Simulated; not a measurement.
`[SeH][SiH]1BC1` + `[F][AlH][Br]` → `Br[SiH]1BC1` + `[F][AlH][SeH]`  (redistribution)

Isolated molecules relaxed with PBE0-D4/def2-TZVP; ΔE leaves out vibrations. CCSD(T)/CBS is the MP2 limit (def2-TZVPP, def2-QZVPP) plus CCSD(T) − MP2 in def2-TZVPP, frozen cores. Functionals use def2-TZVPP. For Br, Se outer-core shells are correlated without core-valence functions, which leaves a few kJ/mol of doubt a bond. Scalar relativity is left out up to krypton. One conformer a species, not always the lowest.

```
      level  ΔE (kJ/mol)
     revPBE         12.6
HF/def2-SVP         16.8
```

Q: What does CCSD(T)/CBS give? (An estimate is asked.)

A: Computed: +13.8 kJ/mol. The listed levels differ from it by -1.2, 3.0 kJ/mol.

Largest T1 diagnostic among the species: 0.012.

Leaving LDA and LC-ωPBE aside and taking each functional with its dispersion term where it has one, the values, not all of them listed here, spread over 2.2 kJ/mol, from ωB97X-V to BLYP-D4. At CCSD(T), def2-SVP lies +5.1 kJ/mol from the extrapolated value and def2-TZVPP +1.1 kJ/mol.

CCSD(T)/CBS has its own doubt, a few kJ/mol and more with outer-core shells, so smaller differences from it don't rank the levels.

Wall times of runs on species here: CCSD(T)/def2-TZVPP single point (4 runs), 4.8 s to 3.8 min each. They ran on 2 to 4 threads of various AMD EPYC and Arm Neoverse processors (where recorded), plus one NVIDIA H100 GPU for one of the runs. Some shared hosts and GPUs; development build.
